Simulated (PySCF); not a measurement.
## Mayer bond orders and bond lengths

Species: C2H9FSSi2.
Numbering: `[CH3:1][C@H:2]([F:3])[SiH2:4][S:5][SiH3:6]` (hydrogens: H7, H8, H9 on C1; H10 on C2; H11, H12 on Si4; H13, H14, H15 on Si6)

Structure used (GFN2-xTB), in Å, numbered top down from 1:
```
atom  x, y, z in Å
C1    -1.7940    0.5796    0.3572
C2    -1.1464   -0.7922    0.3313
F3    -0.2959   -0.9117    1.4349
Si4   -0.0995   -1.1477   -1.2425
S5     1.3516    0.3897   -1.5253
Si6    2.3803    0.5205    0.3805
H7    -2.2907    0.7524    1.3106
H8    -2.5275    0.6444   -0.4417
H9    -1.0467    1.3566    0.2086
H10   -1.9054   -1.5679    0.4821
H11    0.5571   -2.4355   -1.0497
H12   -0.9556   -1.0801   -2.4154
H13    1.5367    1.2687    1.2996
H14    3.5808    1.2539    0.0124
H15    2.6509   -0.8341    0.8355
```

Bond orders from the PBE0/pcSseg-1 density (PySCF). Isolated species at its GFN2-xTB geometry (one conformer only).

How far do the computed orders between heavy atoms stray from the drawn ones?

The largest departure is 0.185, at C2–F3 (drawn single, 0.815). Drawn single, order below 0.88: C2–F3 (0.815) and C2–Si4 (0.850).

Set the Mayer orders of the bonds beside their lengths.

```json
{"bond": "C1–C2", "drawn as": "single", "length (Å)": "1.517", "Mayer order": "1.048"}
{"bond": "C2–F3", "drawn as": "single", "length (Å)": "1.398", "Mayer order": "0.815"}
{"bond": "C2–Si4", "drawn as": "single", "length (Å)": "1.923", "Mayer order": "0.850"}
{"bond": "Si4–S5", "drawn as": "single", "length (Å)": "2.133", "Mayer order": "0.999"}
{"bond": "S5–Si6", "drawn as": "single", "length (Å)": "2.170", "Mayer order": "0.905"}
{"bond": "C1–H7", "drawn as": "single", "length (Å)": "1.089", "Mayer order": "0.956"}
{"bond": "C1–H8", "drawn as": "single", "length (Å)": "1.087", "Mayer order": "0.952"}
{"bond": "C1–H9", "drawn as": "single", "length (Å)": "1.088", "Mayer order": "0.954"}
{"bond": "C2–H10", "drawn as": "single", "length (Å)": "1.096", "Mayer order": "0.937"}
{"bond": "Si4–H11", "drawn as": "single", "length (Å)": "1.458", "Mayer order": "0.929"}
{"bond": "Si4–H12", "drawn as": "single", "length (Å)": "1.454", "Mayer order": "0.937"}
{"bond": "Si6–H13", "drawn as": "single", "length (Å)": "1.455", "Mayer order": "0.926"}
{"bond": "Si6–H14", "drawn as": "single", "length (Å)": "1.454", "Mayer order": "0.934"}
{"bond": "Si6–H15", "drawn as": "single", "length (Å)": "1.454", "Mayer order": "0.928"}
```

By pair of heavy elements: S–Si: lowest S5–Si6 (0.905, 2.170 Å), highest Si4–S5 (0.999, 2.133 Å).

Sum the orders of all bonds at each heavy atom with more than one neighbour and set the sums beside the valence in the SMILES.

C1 3.910 (drawn 4), C2 3.650 (drawn 4), Si4 3.715 (drawn 4), S5 1.904 (drawn 2), Si6 3.693 (drawn 4). Orders between atoms that aren't bonded are not in these sums.

For a closed shell the Mayer order of atoms A and B is Σ (PS)μν (PS)νμ over the basis functions μ on A and ν on B, with P the density and S the overlap matrix.

The run behind these numbers computed NMR shieldings as well. On one thread, Arm Neoverse N1 (aarch64), shared host with 64 logical CPUs at a one-minute load of 31, this took 35 s wall and 0.75 GiB of memory at its peak.
